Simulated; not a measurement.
Geometry (Å), basis def2-TZVPD:
```xyz
15

C     -1.65692    -0.79636    -0.38565
C     -0.52278     0.04773     0.19470
C     -0.46620     1.43027    -0.45296
C      0.80136    -0.68757     0.04907
O      1.82004     0.05445     0.71635
H     -2.61685    -0.29236    -0.26218
H     -1.72505    -1.77094     0.10271
H     -1.50946    -0.96630    -1.45592
H     -0.69728     0.17534     1.26862
H     -0.31107     1.34254    -1.53253
H      0.35026     2.02193    -0.04105
H     -1.40036     1.97264    -0.29402
H      0.71346    -1.69214     0.48170
H      1.04011    -0.80010    -1.01782
H      2.66311    -0.39068     0.58875
```

Output of a run of the program:

```
Functional definition: B3LYP
integrals: 0.20 GiB planned
1390 factors; their error is unknown
0.44 GiB of the device are held for the grids
1.58 GiB of device memory are held for the factors and their scratch space
mean field: 2.14 GiB planned
mean field evaluation 1: about -6338.6259 eV, gradient 5.6e1 eV
mean field evaluation 2: about -6307.0960 eV, gradient 9.1e1 eV
mean field evaluation 4: about -6354.4852 eV, gradient 7.4e0 eV
mean field evaluation 8: about -6354.7528 eV, gradient 3.6e-1 eV
mean field evaluation 16: about -6354.7113 eV, gradient 1.8e-3 eV
mean field evaluation 32: about -6354.6843 eV, gradient 2.4e0 eV
mean field -6354.71125706 eV, -233.5313313189 hartree, gradient 2.4e-5 eV, S^2 2.004167; 5 other end points of the search recorded, 0 dependent functions left out
reference -6354.71157629 eV, -233.5313430505 hartree; 22, 20 occupied and 256, 258 virtual orbitals, 1390 factors
Total energy: -6354.71157629 eV, -233.5313430505 hartree
```

### Question
Write an input that produces this run.

### Answer
One answer among several that fit: 
Input:
```yaml
crystal:
  periodic: [false, false, false]
  atoms:
    - {symbol: C, position_ang: [-1.65691817, -0.79636213, -0.38564540]}
    - {symbol: C, position_ang: [-0.52278099, 0.04773370, 0.19469952]}
    - {symbol: C, position_ang: [-0.46619912, 1.43026824, -0.45296424]}
    - {symbol: C, position_ang: [0.80136404, -0.68756656, 0.04906601]}
    - {symbol: O, position_ang: [1.82004174, 0.05445435, 0.71634923]}
    - {symbol: H, position_ang: [-2.61685148, -0.29235873, -0.26218020]}
    - {symbol: H, position_ang: [-1.72504826, -1.77093654, 0.10270601]}
    - {symbol: H, position_ang: [-1.50946393, -0.96629567, -1.45591552]}
    - {symbol: H, position_ang: [-0.69727634, 0.17533522, 1.26861938]}
    - {symbol: H, position_ang: [-0.31107238, 1.34253724, -1.53252840]}
    - {symbol: H, position_ang: [0.35026452, 2.02193010, -0.04104718]}
    - {symbol: H, position_ang: [-1.40035727, 1.97263530, -0.29401560]}
    - {symbol: H, position_ang: [0.71345967, -1.69213926, 0.48169695]}
    - {symbol: H, position_ang: [1.04011140, -0.80010022, -1.01781706]}
    - {symbol: H, position_ang: [2.66310579, -0.39068173, 0.58875250]}
basis:
  gaussian:
    orbitals: def2-TZVPD
hamiltonian:
  xc: {name: B3LYP}
magnetization: {spin_polarized: true, initial_magnetization: 2}
```

This state (charge 0, triplet) is run at the relaxed geometry of the species with charge 0 and multiplicity 1, and is a spin state other than that species' own.
